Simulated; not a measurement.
The same path of CH₄FOSi (8 atoms, charge 1, multiplicity 1) was run twice with different band settings. The coordinate that changes most is the dihedral H6–O1–Si2–C3.

Level of theory: RKS B3LYP/def2-SVP.

Relaxed end points:

```xyz
8
Properties=species:S:1:pos:R:3
O -0.249 1.352 -0.460
Si 0.701 0.172 0.658
C 0.180 -1.436 0.029
F -0.203 -1.650 -1.196
H -1.208 1.534 -0.424
H 0.182 1.924 -1.123
H 0.092 0.467 1.978
H 0.503 -2.363 0.537
```

```xyz
8
Properties=species:S:1:pos:R:3
O -0.252 1.352 -0.457
Si 0.699 0.173 0.661
C 0.184 -1.435 0.026
F -0.193 -1.647 -1.200
H 0.179 1.929 -1.116
H -1.213 1.526 -0.428
H 0.088 0.465 1.981
H 0.508 -2.362 0.534
```

Common settings: movable images 5; climbing image yes; optimiser quadratic models (default); start path IDPP; force threshold 0.05 eV/Å; iteration limit 60; end points relaxed.

| run | spring |
| --- | --- |
| 1 | 5.0 eV/Å² |
| 2 | 20.0 eV/Å² |

What does each run give, and how far can it be trusted?

Run 1: converged after 15 iterations, highest image 0.059 eV above the first end. A vibrational analysis at the climbing image gives one clearly imaginary mode, 180i cm⁻¹: a first-order saddle point.
Run 2: converged after 10 iterations, highest image 0.060 eV above the first end. Another band between the same ends (5 images) ends at a top of the same energy, where a vibrational analysis finds 1 clearly imaginary mode.
Limits of this set-up: the dipole of an ion depends on the origin.

Wall time of the runs: B3LYP/def2-SVP vibrational analysis, 82 s; B3LYP/def2-SVP relaxation (2 runs, 8 atoms), 90 to 96 s each; B3LYP/def2-SVP path search (2 runs, 8 atoms), 2.1 to 2.9 min each. They ran on one thread of Arm Neoverse V1. Each time covers all that its run computed. The hosts were shared, so the times are rough. The program was a development build.
